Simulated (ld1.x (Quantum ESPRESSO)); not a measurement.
## Building the PAW potential for magnesium (Mg) (PBEsol, fully relativistic).

ld1.x (Quantum ESPRESSO) 7.5 was run on this input:

```
&input
   title='Mg', zed=12., rel=2, dft='PBESOL', iswitch=3,
   config='[Ne] 3s1.5 3p0 3d-2', rel_dist='average',
   nld=5, rlderiv=2.75, eminld=-3.0, emaxld=5.0, deld=0.02
 /
 &inputp
   pseudotype=3, lpaw=.true., tm=.true., lloc=-2, rcloc=2.25,
   nlcc=.true., new_core_ps=.true., rcore=1.40,
   which_augfun='BESSEL', rmatch_augfun=1.45,
   file_pseudopw='Mg.UPF', file_wfcaegen='ae.wfc', file_wfcncgen='nc.wfc', file_beta='beta', file_chi='chi', file_wfcusgen='us.wfc'
 /
6
3S  1  0   1.50   0.00  1.95  2.15  0.0
3S  1  0   0.00   1.75  1.95  2.15  0.0
3P  2  1   0.00   0.00  2.25  2.55  0.0
3P  2  1   0.00   0.55  2.25  2.55  0.0
3D  3  2  -2.00   0.10  1.95  2.55  0.0
3D  3  2  -2.00   0.60  1.95  2.55  0.0
 &test
   configts(1)='3s1.5 3p0'
 /
```

Command:

```bash
ld1.x < Mg.in > Mg.out
```

Output (shortened: banner, matrices, multipoles, cross overlaps and the repeated all-electron block are left out):

```
[... start of the log left out ...]
      Computing core charge for nlcc:

       r > 1.41 : true rho core
      Core charge pseudized with two Bessel functions
      Integrated core pseudo-charge :   4.19

     Fully relativistic calculation: |psi|^2

     Wfc 3S LC norm =  0.99997988 SC norm =  0.00001791 missing  0.00000221
     Speed at rcutus      0.517 a.u.,  v/c =  0.003776,  (v/c)^2 =  0.00001426

     Wfc 3P LC norm =  0.99998735 SC norm =  0.00001244 missing  0.00000021
     Speed at rcutus      0.437 a.u.,  v/c =  0.003186,  (v/c)^2 =  0.00001015

     Wfc 3P LC norm =  0.99998738 SC norm =  0.00000885 missing  0.00000377
     Speed at rcutus      0.436 a.u.,  v/c =  0.003182,  (v/c)^2 =  0.00001013
      Wfc-us  3S rcutus= 2.149  Estimated cut-off energy=     9.24 Ry
      Wfc-us  3S rcutus= 2.149  Estimated cut-off energy=    13.91 Ry
      Wfc-us  3P rcutus= 2.560  Estimated cut-off energy=    11.05 Ry
      Wfc-us  3P rcutus= 2.560  Estimated cut-off energy=    11.04 Ry
      Wfc-us  3P rcutus= 2.560  Estimated cut-off energy=    12.55 Ry
      Wfc-us  3P rcutus= 2.560  Estimated cut-off energy=    12.54 Ry
      Wfc-us  3D rcutus= 2.560  Estimated cut-off energy=    16.10 Ry
      Wfc-us  3D rcutus= 2.560  Estimated cut-off energy=    16.10 Ry
      Wfc-us  3D rcutus= 2.560  Estimated cut-off energy=    16.79 Ry
      Wfc-us  3D rcutus= 2.560  Estimated cut-off energy=    16.79 Ry

     Required augmentation: BESSEL   radius:    1.450000
     Suggested rho cutoff for augmentation:  46.66 Ry

 %%%%%%%%%%%%%%%%%%%%%%%%%%%%%%%%%%%%%%%%%%%%%%%%%%%%%%%%%%%%%%%%%%%%%%%%%%%%%%
     Error in routine new_paw_hamiltonian (1):
     negative rho
 %%%%%%%%%%%%%%%%%%%%%%%%%%%%%%%%%%%%%%%%%%%%%%%%%%%%%%%%%%%%%%%%%%%%%%%%%%%%%%

     stopping ...
```

The run stopped because the spherical valence density built from the smooth waves and the augmentation charge turned negative at some radius.

The run took about 0.12 s on one core of a shared server CPU.
